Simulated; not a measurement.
Relaxation of [nido-7,8-C2B9H12]- (C2H12B9⁻) with RKS r2SCAN-D4/def2-SVP.

```sh
$ dft run in.yaml --threads 4 --pin off --events-out ev --progress --plain --max-ram 6963MiB
```

```yaml
crystal:
  periodic: [false, false, false]
  atoms:
    - {symbol: C, position_ang: [-0.306290, -0.909010, 1.234650]}
    - {symbol: B, position_ang: [-1.513000, 0.744590, -0.364780]}
    - {symbol: B, position_ang: [1.402530, 0.760950, -0.164400]}
    - {symbol: B, position_ang: [-0.055050, 1.600520, 0.272860]}
    - {symbol: B, position_ang: [0.687610, 0.514160, 1.426920]}
    - {symbol: B, position_ang: [0.952910, -0.668490, -1.125790]}
    - {symbol: C, position_ang: [-1.015560, 0.437160, 1.133120]}
    - {symbol: B, position_ang: [1.318520, -0.868480, 0.561940]}
    - {symbol: B, position_ang: [-0.823000, -0.765970, -1.385420]}
    - {symbol: B, position_ang: [-0.098700, -1.716810, -0.131880]}
    - {symbol: B, position_ang: [0.012700, 0.852300, -1.330300]}
    - {symbol: H, position_ang: [-0.480900, -1.441470, 2.173010]}
    - {symbol: H, position_ang: [-2.484520, 1.417230, -0.553320]}
    - {symbol: H, position_ang: [2.435850, 1.334670, -0.318000]}
    - {symbol: H, position_ang: [-0.203510, 2.752440, 0.533750]}
    - {symbol: H, position_ang: [1.031800, 0.834010, 2.520200]}
    - {symbol: H, position_ang: [1.638290, -1.093890, -2.004280]}
    - {symbol: H, position_ang: [-1.610100, 0.726710, 2.002430]}
    - {symbol: H, position_ang: [2.198460, -1.487030, 1.075440]}
    - {symbol: H, position_ang: [-1.230760, -1.121660, -2.456280]}
    - {symbol: H, position_ang: [-0.082060, -2.916250, -0.076720]}
    - {symbol: H, position_ang: [0.104900, 1.528910, -2.311360]}
    - {symbol: H, position_ang: [-1.880100, -0.514580, -0.711790]}
basis:
  gaussian: {orbitals: def2-SVP}
total_charge: -1
hamiltonian: {xc: r2scan, dispersion: d4}
scf: {lower_state_search: "off"}
output: {orbitals: {seedname: orbitals}}
relax: {f_tol: 0.03, max_steps: 70}
```

Hardware: 4 threads of Arm Neoverse N1 on a shared host. Wall time 66 s.

Positions (Å) and forces (eV/Å) at steps 1, 2, 3, 4, 5, 6, 7 of 7:

```xyz
23
step=1 energy=-8350.6550 eV
C    -0.306   -0.909    1.235    0.370    0.148   -0.220
B    -1.513    0.745   -0.365    0.357   -0.367   -0.377
B     1.403    0.761   -0.164   -0.361   -0.324   -0.084
B    -0.055    1.601    0.273   -0.494   -0.281    0.174
B     0.688    0.514    1.427   -0.588   -0.215    0.341
B     0.953   -0.668   -1.126   -0.546   -0.211    0.193
C    -1.016    0.437    1.133    0.314    0.238   -0.053
B     1.319   -0.868    0.562   -0.484   -0.226    0.182
B    -0.823   -0.766   -1.385    0.113    0.932   -0.228
B    -0.099   -1.717   -0.132    0.244   -0.287    0.259
B     0.013    0.852   -1.330    0.102    0.040    0.029
H    -0.481   -1.441    2.173    0.191   -0.036    0.077
H    -2.485    1.417   -0.553   -0.218    0.225   -0.277
H     2.436    1.335   -0.318    0.298    0.201   -0.034
H    -0.204    2.752    0.534    0.006    0.395    0.024
H     1.032    0.834    2.520    0.222    0.189    0.301
H     1.638   -1.094   -2.004    0.193   -0.134   -0.334
H    -1.610    0.727    2.002    0.088    0.217    0.052
H     2.198   -1.487    1.075    0.356   -0.121    0.131
H    -1.231   -1.122   -2.456   -0.105    0.019   -0.285
H    -0.082   -2.916   -0.077    0.172   -0.338   -0.115
H     0.105    1.529   -2.311    0.064    0.238   -0.275
H    -1.880   -0.515   -0.712   -0.296   -0.303    0.519
23
step=2 energy=-8350.8216 eV
C    -0.308   -0.915    1.236    0.304   -0.052    0.121
B    -1.514    0.733   -0.380    0.086   -0.132   -0.424
B     1.383    0.743   -0.153    0.033   -0.059   -0.102
B    -0.073    1.598    0.278   -0.226   -0.154    0.130
B     0.670    0.508    1.446   -0.313   -0.074    0.061
B     0.931   -0.684   -1.122   -0.175   -0.137    0.022
C    -1.020    0.440    1.131    0.196    0.283    0.136
B     1.305   -0.886    0.575   -0.262   -0.044    0.043
B    -0.837   -0.745   -1.384   -0.129    0.658   -0.268
B    -0.100   -1.742   -0.131    0.234   -0.154    0.129
B     0.017    0.862   -1.335   -0.016   -0.107    0.149
H    -0.438   -1.441    2.187   -0.015    0.004   -0.002
H    -2.476    1.419   -0.638   -0.033    0.021   -0.022
H     2.425    1.325   -0.301    0.100    0.064   -0.023
H    -0.209    2.766    0.526    0.013    0.100    0.028
H     1.040    0.853    2.537    0.062    0.036    0.060
H     1.613   -1.109   -2.020    0.074   -0.044   -0.085
H    -1.590    0.773    2.004    0.007   -0.004   -0.026
H     2.214   -1.488    1.085    0.085   -0.022    0.040
H    -1.261   -1.059   -2.472   -0.033   -0.036   -0.038
H    -0.021   -2.952   -0.112   -0.018   -0.012   -0.026
H     0.131    1.557   -2.315   -0.007    0.030   -0.070
H    -1.883   -0.557   -0.642    0.032   -0.166    0.168
23
step=3 energy=-8350.8663 eV
C    -0.301   -0.916    1.244    0.163   -0.087    0.063
B    -1.510    0.720   -0.397   -0.034    0.072   -0.169
B     1.383    0.737   -0.153    0.083    0.029   -0.010
B    -0.082    1.595    0.285   -0.077   -0.019    0.041
B     0.661    0.509    1.456   -0.099   -0.012   -0.028
B     0.924   -0.694   -1.125   -0.028   -0.090    0.001
C    -1.017    0.446    1.132    0.063    0.186    0.068
B     1.297   -0.889    0.582   -0.042   -0.028   -0.013
B    -0.842   -0.712   -1.400   -0.142    0.217   -0.047
B    -0.097   -1.743   -0.131    0.108   -0.079    0.055
B     0.024    0.866   -1.333   -0.086   -0.033    0.030
H    -0.431   -1.440    2.197   -0.039    0.010   -0.033
H    -2.477    1.398   -0.674    0.031   -0.017    0.054
H     2.429    1.324   -0.302   -0.031   -0.016    0.004
H    -0.210    2.770    0.535    0.021   -0.029   -0.002
H     1.048    0.862    2.543   -0.008   -0.018   -0.038
H     1.611   -1.122   -2.027   -0.001    0.015    0.039
H    -1.591    0.785    2.000   -0.017   -0.042   -0.032
H     2.219   -1.482    1.094   -0.024    0.015   -0.015
H    -1.288   -1.028   -2.484    0.024   -0.028    0.055
H    -0.026   -2.956   -0.130   -0.044    0.050    0.003
H     0.137    1.564   -2.316   -0.006   -0.018    0.023
H    -1.860   -0.595   -0.597    0.186   -0.078   -0.047
23
step=4 energy=-8350.8552 eV rejected
C    -0.289   -0.912    1.235    0.012    0.053    0.134
B    -1.503    0.732   -0.411   -0.007   -0.135    0.050
B     1.391    0.744   -0.155   -0.083   -0.068    0.038
B    -0.084    1.603    0.285    0.014    0.047   -0.002
B     0.654    0.511    1.448    0.012   -0.004    0.085
B     0.924   -0.696   -1.128    0.053   -0.021   -0.113
C    -1.013    0.456    1.120   -0.030   -0.041   -0.029
B     1.297   -0.885    0.574    0.099   -0.007    0.110
B    -0.836   -0.680   -1.419   -0.075   -0.128   -0.087
B    -0.082   -1.737   -0.133   -0.225    0.067   -0.005
B     0.026    0.883   -1.331   -0.098    0.009   -0.131
H    -0.442   -1.438    2.182    0.012   -0.014    0.037
H    -2.485    1.401   -0.651    0.030   -0.086   -0.054
H     2.438    1.329   -0.294   -0.005   -0.012   -0.019
H    -0.201    2.776    0.545    0.037   -0.006   -0.008
H     1.042    0.852    2.538    0.012    0.016   -0.012
H     1.642   -1.130   -2.003   -0.064    0.049   -0.031
H    -1.605    0.779    1.980    0.004   -0.003    0.024
H     2.213   -1.484    1.088    0.015    0.039   -0.015
H    -1.341   -1.058   -2.455    0.196    0.095   -0.100
H    -0.090   -2.948   -0.121    0.070   -0.039   -0.070
H     0.124    1.585   -2.313    0.057   -0.040    0.020
H    -1.780   -0.681   -0.581   -0.035    0.229    0.181
23
step=5 energy=-8350.8750 eV
C    -0.298   -0.917    1.248    0.072   -0.045    0.080
B    -1.509    0.724   -0.404    0.020    0.026   -0.016
B     1.380    0.736   -0.154    0.032    0.009    0.010
B    -0.086    1.595    0.285   -0.031   -0.018    0.017
B     0.655    0.507    1.454   -0.059   -0.011   -0.049
B     0.920   -0.697   -1.128   -0.019   -0.029    0.031
C    -1.021    0.450    1.134    0.009    0.135    0.102
B     1.294   -0.890    0.580   -0.016    0.001   -0.002
B    -0.839   -0.698   -1.410    0.013    0.076   -0.051
B    -0.097   -1.743   -0.131    0.028    0.014    0.035
B     0.021    0.871   -1.335   -0.011   -0.007    0.044
H    -0.432   -1.442    2.203   -0.016    0.048   -0.111
H    -2.481    1.392   -0.676   -0.019   -0.013    0.023
H     2.425    1.324   -0.301    0.004   -0.005    0.002
H    -0.201    2.770    0.539    0.004   -0.002    0.000
H     1.045    0.862    2.536    0.018    0.002    0.031
H     1.611   -1.123   -2.025    0.007    0.005    0.016
H    -1.596    0.791    2.008    0.081   -0.107   -0.215
H     2.216   -1.478    1.091    0.003   -0.001   -0.004
H    -1.291   -1.029   -2.483   -0.004   -0.019   -0.008
H    -0.045   -2.955   -0.135   -0.029    0.022   -0.002
H     0.135    1.568   -2.317    0.004   -0.003    0.006
H    -1.808   -0.617   -0.581   -0.092   -0.076    0.060
23
step=6 energy=-8350.8796 eV
C    -0.291   -0.914    1.247    0.008   -0.013    0.029
B    -1.508    0.723   -0.407    0.011    0.003    0.015
B     1.384    0.737   -0.153   -0.015   -0.005    0.001
B    -0.086    1.598    0.285   -0.013    0.009    0.004
B     0.656    0.510    1.453   -0.013    0.002    0.025
B     0.918   -0.697   -1.125    0.004   -0.009   -0.009
C    -1.015    0.453    1.127    0.000    0.039    0.055
B     1.297   -0.888    0.580   -0.011   -0.014   -0.001
B    -0.841   -0.690   -1.413   -0.023   -0.012    0.009
B    -0.096   -1.738   -0.130    0.000   -0.013    0.009
B     0.021    0.873   -1.332   -0.017    0.004   -0.012
H    -0.437   -1.438    2.197   -0.004    0.010   -0.017
H    -2.491    1.380   -0.666    0.002    0.009    0.000
H     2.430    1.321   -0.300    0.002    0.004   -0.008
H    -0.196    2.772    0.539    0.004    0.005    0.004
H     1.049    0.863    2.538   -0.008   -0.005   -0.015
H     1.615   -1.122   -2.018    0.005    0.000   -0.014
H    -1.602    0.781    1.991    0.015   -0.017   -0.035
H     2.220   -1.477    1.089    0.002    0.001   -0.001
H    -1.293   -1.030   -2.483    0.010    0.004    0.005
H    -0.068   -2.950   -0.136    0.011   -0.007    0.000
H     0.139    1.569   -2.314    0.003    0.000   -0.009
H    -1.805   -0.637   -0.569    0.031    0.004   -0.035
23
step=7 energy=-8350.8800 eV
C    -0.292   -0.914    1.248    0.010   -0.008   -0.013
B    -1.507    0.724   -0.405    0.000    0.000   -0.003
B     1.382    0.736   -0.153    0.006    0.002    0.000
B    -0.086    1.599    0.286    0.001    0.000   -0.007
B     0.655    0.510    1.454   -0.006   -0.006   -0.006
B     0.918   -0.698   -1.126    0.004   -0.003    0.002
C    -1.014    0.454    1.129    0.004    0.008   -0.005
B     1.296   -0.889    0.580   -0.001    0.001   -0.001
B    -0.841   -0.691   -1.413   -0.006   -0.006    0.014
B    -0.096   -1.739   -0.128   -0.002    0.000   -0.006
B     0.020    0.873   -1.332   -0.001    0.008   -0.003
H    -0.439   -1.438    2.197    0.000   -0.001    0.006
H    -2.489    1.384   -0.663    0.002   -0.004   -0.001
H     2.429    1.321   -0.303   -0.003   -0.002    0.002
H    -0.194    2.774    0.541    0.002   -0.005   -0.001
H     1.048    0.862    2.538    0.002    0.002    0.002
H     1.614   -1.122   -2.020   -0.005    0.004    0.007
H    -1.603    0.779    1.990   -0.009    0.003    0.009
H     2.220   -1.477    1.089   -0.001    0.003    0.000
H    -1.290   -1.030   -2.485    0.001    0.003   -0.002
H    -0.063   -2.951   -0.134   -0.001    0.002    0.000
H     0.138    1.568   -2.316    0.002   -0.003    0.005
H    -1.805   -0.636   -0.574    0.001    0.000    0.001
```
